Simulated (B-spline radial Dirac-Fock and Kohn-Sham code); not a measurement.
Photoemission from Fm²⁺ at 4770 eV, detector at θ = 30°, φ = 0°

System: Fm²⁺, configuration 1s2 2s2 2p6 3s2 3p6 3d10 4s2 4p6 4d10 4f14 5s2 5p6 5d10 5f12 6s2 6p6. Level of theory: Dirac-Hartree-Slater photoionisation with a Latter tail; cross sections with all multipoles, angular parameters from the dipole term and its interference with E2; an atomic code on a B-spline grid. Thresholds are orbital energies of the model. For linearly polarised light dσ/dΩ = σ/(4π) [1 + β P₂(cos θ) + (δ + γ cos²θ) sin θ cos φ], with θ from the polarisation vector and φ the angle between the beam and the projection of the electron momentum on the plane normal to the polarisation. The dipole factor is 1 + βP₂ and the non-dipole term is the rest of the bracket. Open shells are filled statistically over j.

```tsv
subshell	threshold (eV)	σ (kb)	β	γ	δ	dipole factor	non-dipole term	dσ/dΩ (kb/sr)
3d5/2	4507.3	185	0.52	-0.24	-0.068	1.323	-0.123	17.6
4s	1941.7	6.03	1.58	0.84	-0.003	1.987	+0.313	1.10
4p1/2	1755.1	7.53	1.58	0.39	-0.015	1.986	+0.139	1.27
4p3/2	1374.9	20.8	1.53	0.04	-0.002	1.954	+0.016	3.26
4d3/2	1077.1	23.7	1.32	0.01	0.043	1.825	+0.025	3.49
4d5/2	1009.2	32.1	1.37	0.10	0.036	1.857	+0.054	4.88
4f5/2	615.3	13.4	1.07	0.71	0.170	1.669	+0.351	2.16
4f7/2	596.3	16.4	1.04	0.75	0.171	1.650	+0.366	2.63
5s	461.6	1.92	1.63	0.56	-0.006	2.019	+0.207	0.340
5p1/2	383.6	2.25	1.69	0.17	-0.019	2.058	+0.053	0.377
5p3/2	284.4	5.53	1.62	-0.02	0.000	2.015	-0.008	0.883
5d3/2	169.1	5.00	1.41	0.10	0.044	1.884	+0.060	0.773
5d5/2	154.3	6.64	1.42	0.20	0.037	1.886	+0.092	1.04
5f5/2	27.36	1.35	1.09	0.75	0.161	1.678	+0.363	0.220
5f7/2	25.19	1.60	1.05	0.79	0.162	1.655	+0.378	0.259
6s	80.15	0.400	1.64	0.50	-0.006	2.026	+0.185	0.0704
6p1/2	56.53	0.392	1.71	0.13	-0.018	2.070	+0.039	0.0658
6p3/2	40.88	0.808	1.64	-0.03	0.000	2.026	-0.011	0.130
```

Values without a named source are computed, but for edge energies of neutral atoms, which are taken from tables.
